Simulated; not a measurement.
Reactions of `CO[Si]([SiH3])(Cl)Cl`.

Calculated with an electronic-structure code (gas phase, PBE0-D4/def2-TZVP geometries, no zero-point term in ΔE). CCSD(T)/CBS is the MP2 limit (def2-TZVPP, def2-QZVPP) plus CCSD(T) − MP2 in def2-TZVPP, frozen cores. This one scheme is used for every species, atoms too. Double bonds are as drawn, so ΔE can hold a change between cis and trans. DFT in def2-TZVPP. No spin–orbit coupling; open shells (•) take unrestricted orbitals. Spin–orbit coupling would lower the free atoms: a little for C, Cl, O, Si. def2 core potentials past Kr. For In outer-core shells are correlated without core-valence functions, so the limit isn't a true one: a few kJ/mol of doubt a bond, and 10 to 20 or more in all where bonds break to atoms. One conformer a species, not always the lowest.

```csv
reaction,CCSD(T)/CBS(def2) (eV)
`CO[Si]([SiH3])(Cl)Cl` + `C=[CH][InH2]` → `CO[SiH]([SiH3])Cl` + `C=[CH][InH][Cl]`,-0.33
`CO[Si]([SiH3])(Cl)Cl` + `O/C([SiH3])=C\Cl` → `CO[Si](Cl)(Cl)Cl` + `O/C([SiH3])=C/[SiH3]`,?
`CO[Si]([SiH3])(Cl)Cl` + H₂ → `CO[SiH](Cl)Cl` + SiH₄,-0.21
`CO[Si]([SiH3])(Cl)Cl` + H₂O → `CO[Si](O)(Cl)Cl` + SiH₄,-1.11
`CO[Si]([SiH3])(Cl)Cl` + `OPS` → `OP([SiH3])S` + `CO[SiH](Cl)Cl`,?
`CO[Si]([SiH3])(Cl)Cl` + `BC[SiH](O)F` → `CO[Si](O)([SiH3])Cl` + `BC[SiH](F)Cl`,0.05
`CO[Si]([SiH3])(Cl)Cl` + CH₄ → `C[Si]([SiH3])(Cl)Cl` + CH₃OH,1.14
`CO[Si]([SiH3])(Cl)Cl` → C• + 2 Cl• + 6 H• + O• + 2 Si•,43.15
`CO[Si]([SiH3])(Cl)Cl` + `NC1O[SiH2]O1` → `CO[Si](N)([SiH3])Cl` + `ClC1O[SiH2]O1`,?
`CO[Si]([SiH3])(Cl)Cl` + H₂O → `CO[Si](O)([SiH3])Cl` + HCl,0.00
```

(1) Fill in the missing values. (Best estimate.)

Largest T1 diagnostic: 0.014, for `OP([SiH3])S`.

Answers

(1) The calculation gave: `CO[Si]([SiH3])(Cl)Cl` + `O/C([SiH3])=C\Cl` → `CO[Si](Cl)(Cl)Cl` + `O/C([SiH3])=C/[SiH3]`: -1.45 eV; `CO[Si]([SiH3])(Cl)Cl` + `OPS` → `OP([SiH3])S` + `CO[SiH](Cl)Cl`: -0.10 eV; `CO[Si]([SiH3])(Cl)Cl` + `NC1O[SiH2]O1` → `CO[Si](N)([SiH3])Cl` + `ClC1O[SiH2]O1`: +0.66 eV.

Wall times of runs on species here (2 to 14 atoms): PBE0-D4/def2-TZVPP single point (24 runs), 0.05 to 19 s each on 2 to 4 threads, plus one NVIDIA H100 GPU for 3 of the runs; PBE0-D4/def2-TZVP vibrational analysis (17 runs), 0.15 s to 3.6 min each on 2 to 4 threads. They ran on various AMD EPYC, Arm Neoverse and Intel Xeon processors (where recorded). Some hosts and some GPUs were shared, so the times are rough. The program was a development build.
